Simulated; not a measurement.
Results of a calculation; reference values are marked as such.
Ionisation ladder of neptunium, from Np I to Np XXII. Each ion is in the ground configuration listed by NIST, and IE = E(next ion) - E(this ion). Code: a radial shooting solver on a logarithmic mesh with Libxc functionals. Model: Dirac Kohn-Sham, PBE, spin-unpolarised, spherical densities, point nucleus; open shells are shared between the two j in proportion to 2j + 1.

| species | configuration | IE, Delta-SCF (eV) | -e(HOMO) (eV) | HOMO | <r> HOMO (bohr) |
|---|---|---|---|---|---|
| Np I | [Rn] 5f4 6d1 7s2 | 6.827 | 2.075 | 6d5/2 | 3.36 |
| Np II | [Rn] 5f4 6d1 7s1 | 10.219 | 7.653 | 6d5/2 | 2.98 |
| Np III | [Rn] 5f5 | ? | 13.802 | 5f7/2 | 1.49 |
| Np IV | [Rn] 5f4 | 33.904 | 26.420 | 5f7/2 | 1.37 |
| Np V | [Rn] 5f3 | 48.942 | 40.729 | 5f7/2 | 1.29 |
| Np VI | [Rn] 5f2 | 65.203 | 56.368 | 5f7/2 | 1.23 |
| Np VII | [Rn] 5f1 | 95.566 | 73.140 | 5f7/2 | 1.18 |
| Np VIII | [Hg] 5f1 6p5 | ? | 88.317 | 5f7/2 | 1.16 |
| Np IX | [Hg] 5f1 6p4 | 123.86 | 103.98 | 5f7/2 | 1.13 |
| Np X | [Hg] 5f1 6p3 | 138.48 | 120.09 | 5f7/2 | 1.11 |
| Np XI | [Hg] 5f1 6p2 | ? | 136.62 | 5f7/2 | 1.09 |
| Np XII | [Hg] 6p2 | 170.62 | 157.63 | 6p3/2 | 1.49 |
| Np XIII | [Hg] 6p1 | 186.18 | 172.83 | 6p3/2 | 1.47 |
| Np XIV | [Hg] | 238.20 | 229.28 | 6s1/2 | 1.26 |
| Np XV | [Xe] 4f14 5d10 6s1 | 256.22 | 247.17 | 6s1/2 | 1.24 |
| Np XVI | [Xe] 4f14 5d10 | 360.34 | 342.96 | 5d5/2 | 0.827 |
| Np XVII | [Xe] 4f14 5d9 | ? | 369.84 | 5d5/2 | 0.817 |
| Np XVIII | [Xe] 4f14 5d8 | 415.22 | 397.16 | 5d5/2 | 0.808 |
| Np XIX | [Xe] 4f14 5d7 | 443.32 | 424.93 | 5d5/2 | 0.799 |
| Np XX | [Xe] 4f14 5d6 | 471.84 | 453.12 | 5d5/2 | 0.791 |
| Np XXI | [Xe] 4f14 5d5 | 500.76 | 481.72 | 5d5/2 | 0.782 |
| Np XXII | [Xe] 4f14 5d4 | 530.07 | 510.71 | 5d5/2 | 0.774 |

Estimate the withheld Delta-SCF values.

Answer. Np III: 20.355 eV (NIST 19.7); Np VIII: 109.55 eV (NIST 107); Np XI: 147.32 eV (NIST 151); Np XVII: 387.56 eV (NIST 382).

Beside tabulated values, note that spin-unpolarised runs miss the spin-polarisation part of the exchange energy of open shells.

Cost: 23 timed runs behind this took 0.19 to 4 s of wall time each (median 0.22 s), on one thread (processor not recorded).
